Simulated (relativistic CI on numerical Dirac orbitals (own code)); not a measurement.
## Slater and spin-orbit integrals, Og30+

These numbers are calculated, not measured: Dirac-Coulomb-Breit CI, KLI orbitals optimised for each configuration, model QED, unscaled Slater integrals (own radial code, finite nucleus).

Slater integrals F^k, G^k are unscaled and averaged over j, outside the closed core [Kr] 4d10 4f14 5p6 5d10; ζ comes from projecting the Hamiltonian with its Breit term on Σ l·s of the shell.

- 5s²5f⁸6s²: F^2(5f,5f) = 185070, F^4(5f,5f) = 126050, F^6(5f,5f) = 95005, ζ(5f) = 25818 cm⁻¹; <r>(5f) = 0.5519, <r^2>(5f) = 0.3462 (bohr units).
- 5s²5f¹⁰: F^2(5f,5f) = 184140, F^4(5f,5f) = 125390, F^6(5f,5f) = 94488, ζ(5f) = 25323 cm⁻¹; <r>(5f) = 0.555, <r^2>(5f) = 0.3501 (bohr units).
- 5s²5f⁹6s: F^2(5f,5f) = 184590, F^4(5f,5f) = 125710, F^6(5f,5f) = 94738, ζ(5f) = 25570, G^3(5f,6s) = 69676 cm⁻¹; <r>(5f) = 0.5535, <r^2>(5f) = 0.3482, <r>(6s) = 0.7244, <r^2>(6s) = 0.5821 (bohr units).

Averages of the first 7 configurations, taken without configuration mixing, which lowers the lowest level and can move excited configurations by several eV; other configurations of the list can lie among them:

| Configuration | Parity | States | Average energy above the lowest level (eV) |
| --- | --- | --- | --- |
| 5s²5f⁸6s² | even | 3003 | 35.1 |
| 5s²5f¹⁰ | even | 1001 | 66.5 |
| 5s²5f⁹6s | odd | 4004 | 49.3 |
| 5s²5f⁷6s²7s | odd | 6864 | 370.8 |
| 5s5f⁹6s² | odd | 4004 | 970.6 |
| 5s5f¹⁰6s | even | 4004 | 982.0 |
| 5f¹⁰6s² | even | 1001 | 1911.0 |

Time and hardware: the run behind this needed 1.4 s of wall time on one thread (processor not recorded).
